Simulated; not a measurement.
The gradient vanishes at this geometry of I2Zn, reached from a start meant as ZnI2.

```xyz
3

Zn    -1.3615     0.1318     0.4047
I      0.5047     1.2131    -1.2109
I      0.8566    -1.3448     0.8061
```
Charge 0, spin multiplicity 3.

Task: A frequency calculation with PBE0/def2-TZVP with def2 ECPs, unrestricted follows. What does it show?

Result: Minimum. Vibrational wavenumbers (cm⁻¹): 96, 119, 180. At this level the state lies 59.7 kcal/mol above the end found at multiplicity 1. At this point <S²> = 2.01. Spin–orbit coupling is left out, which matters for heavy atoms.
